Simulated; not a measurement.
Basis-set series for C$_{2}$H$_{7}$Si$_{2}$ (`C=C[SiH][SiH3]`) radical. Total charge 0; spin multiplicity 2. The geometry is a stationary point of PBE0-D4/def2-TZVP. It is one conformer, not always the lowest.

```json
{"functional": "PBE0-D4", "basis": "def2-SVP", "functions": "99", "energy (Eh)": "-658.75424", "HOMO (eV)": "-5.63", "LUMO (eV)": "-2.45"}
{"functional": "PBE0-D4", "basis": "def2-TZVPP", "functions": "244", "energy (Eh)": "-659.04296", "HOMO (eV)": "-5.65", "LUMO (eV)": "-2.49"}
{"functional": "ωB97M-V", "basis": "def2-SVP", "functions": "99", "energy (Eh)": "-658.98399", "HOMO (eV)": "-7.26", "LUMO (eV)": "-0.74"}
{"functional": "ωB97M-V", "basis": "def2-TZVPP", "functions": "244", "energy (Eh)": "-659.27962", "HOMO (eV)": "-7.31", "LUMO (eV)": "-0.86"}
```

(1) Give the rows for def2-QZVPP. (An estimate is asked.)

Results:

(1) The calculation gave: 
```csv
functional,basis,functions,energy (Eh),HOMO (eV),LUMO (eV)
PBE0-D4,def2-QZVPP,464,-659.06669,-5.66,-2.51
ωB97M-V,def2-QZVPP,464,-659.30207,-7.32,-0.91
```

HOMO and LUMO are taken over both spins.

All numbers were calculated with an electronic-structure code.

Wall times of runs on this molecule (11 atoms): PBE0-D4/def2-SVP single point, 1 s; B97M-V/def2-TZVPP single point, 6.5 s; PBE0-D4/def2-QZVPP single point, 10 s; PBE0-D4/def2-TZVP vibrational analysis, 82 s. They ran on 4 threads of Intel Xeon 6975P-C. The hosts were shared, so the times are rough. The program was a development build.
